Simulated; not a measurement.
C$_{3}$H$_{7}$NO, charge +1, doublet, at a GFN2-xTB geometry (a state made from the parent by changing its charge; the spin is typed, not shown lowest); PBE0/STO-3G.

The program was given this input:
Input:
```yaml
crystal:
  periodic: [false, false, false]
  atoms:
    - {symbol: C, position_ang: [1.68329532, -0.09113492, 0.47107214]}
    - {symbol: N, position_ang: [0.30909104, -0.14608122, 0.16349990]}
    - {symbol: C, position_ang: [-0.42617618, -1.34232541, 0.28466214]}
    - {symbol: C, position_ang: [-0.34916912, 0.93542627, -0.43101806]}
    - {symbol: O, position_ang: [-1.52597055, 0.94316640, -0.61483085]}
    - {symbol: H, position_ang: [2.04633719, 0.93710356, 0.48465930]}
    - {symbol: H, position_ang: [1.87719781, -0.57056285, 1.43783359]}
    - {symbol: H, position_ang: [2.28710937, -0.66123588, -0.25266241]}
    - {symbol: H, position_ang: [-1.47165484, -1.09054420, 0.51899731]}
    - {symbol: H, position_ang: [-0.49417325, -1.88764987, -0.67172278]}
    - {symbol: H, position_ang: [0.02006589, -2.01902430, 1.01297292]}
    - {symbol: H, position_ang: [0.33154470, 1.75735509, -0.70422756]}
basis:
  gaussian:
    orbitals: STO-3G
hamiltonian:
  xc: pbe0
total_charge: 1
magnetization: {spin_polarized: true, initial_magnetization: 1}
```

### Question
What does the program print? Leave out banner, timings and long lists.

### Answer

```
Functional definition: PBE0
454 factors; integrals over basis functions are off by at most 3.7e-5 eV
mean field evaluation 1: about -6658.0355 eV, gradient 2.1e1 eV
mean field evaluation 2: about -6637.7330 eV, gradient 6.4e1 eV
mean field evaluation 4: about -6660.8527 eV, gradient 2.1e0 eV
mean field evaluation 8: about -6660.8741 eV, gradient 1.1e-1 eV
mean field evaluation 16: about -6660.8747 eV, gradient 1.3e-3 eV
mean field -6660.87471453 eV, -244.7826308559 hartree, gradient 3.2e-5 eV, S^2 0.784526; 2 other end points of the search recorded, 0 dependent functions left out
reference -6660.87473277 eV, -244.7826315262 hartree; 20, 19 occupied and 12, 13 virtual orbitals, 454 factors
Total energy: -6660.87473277 eV, -244.7826315262 hartree
```
